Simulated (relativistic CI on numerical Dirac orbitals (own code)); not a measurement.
## One change at a time: Bk III

Base calculation: Dirac-Coulomb-Breit CI, KLI orbitals optimised for each configuration, model QED (radiative potential, 1s self-energy scaled to tabulated hydrogen-like ionisation energies), valence Slater integrals scaled by 0.85, P86 correlation energy added to each configuration.

Configuration list (outside the closed core [Rn]): 5f9, 5f8 7s, 5f8 6d, 5f8 7p, 5f7 7s2, 5f8 8s, 5f8 8p, 5f8 9s. Levels of other configurations are missing.

Variants: (1) valence Slater integrals scaled by 0.75; (2) no correlation estimate; (3) configuration mixing switched off; (4) only the first 3 configurations. Shifts of the energy above 5f9 6H°_15/2, in cm⁻¹, for the lowest level and the first level of each name with at least 55 % of one term (blank where a level changes its place among those of its configuration and J or its character, or is not in the variant):

```csv
Level,Base,Δ(1),Δ(2),Δ(3),Δ(4)
5f9 6H°_15/2,0.0,0.0,0.0,0.0,0.0
5f9 6H°_13/2,6398.3,+202.9,-1.1,+3.6,+3.6
5f8 6d 8G_15/2,9472.1,+2401.0,-3800.5,-138.9,-142.4
5f8 6d 8G_3/2,14157.5,+2401.1,-4094.7,-17.1,-141.0
5f8 6d 8G_1/2,14749.8,+2307.1,-4016.2,-57.5,-141.5
5f9 6F°_1/2,15097.5,-729.2,-16.5,+132.4,+132.4
5f8 6d 8H_17/2,15957.1,+1667.3,-3800.1,-142.4,-142.6
5f9 4M°_21/2,18789.7,-1471.8,+6.3,-68.3,-68.3
```

For a near-neutral ion this model can misplace configurations by up to about 10,000 cm⁻¹ (more where the count of f electrons changes) and terms by 10 to 25 % of their spread. Rates follow the energies as ν³ (E1, M1) or ν⁵ (E2), so they and the lifetimes can be off by large factors. The fine structure of a lone outer electron comes out too small, for d and f at times inverted, and misplaced configurations move strength between like terms.

Ionisation energy from the two ground configurations alone: base 20.82 eV; valence Slater integrals scaled by 0.75 21 eV; no correlation estimate 19.42 eV. The NIST ASD value (semi-empirical) is 21.6 eV. The gap of more than 2 % comes from missing correlation, or from a tabulated value that is itself an estimate.

LS names give the leading component of a level, which can be under half, so a name can repeat, a term be missing and a line seem to break the LS rules.

Timing: 5 timed runs behind this needed 7.2 to 17 s of wall time each (median 17 s), on one thread (processor not recorded).
